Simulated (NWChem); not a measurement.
```tsv
	SMILES	formula	geometry optimised at
A	[SeH][Se]Br	HSe2Br	PBE0/def2-SVP
B	[SeH][Zn][Br]	ZnHSeBr	PBE0/def2-SVP
C	[Ga]([Cl])([F])[F]	GaClF2	PBE0/def2-SVP
D	[F][Ga]([F])[Br]	GaBrF2	PBE0/def2-SVP
```

Q: Rank by vertical ionisation energy (ΔSCF), lowest first, as NWChem gives it at PBE/def2-SVP. Flexible species stand in one conformer each, which need not be the lowest.

A: A (8.71 eV), B (9.05 eV), D (11.56 eV), C (12.14 eV)
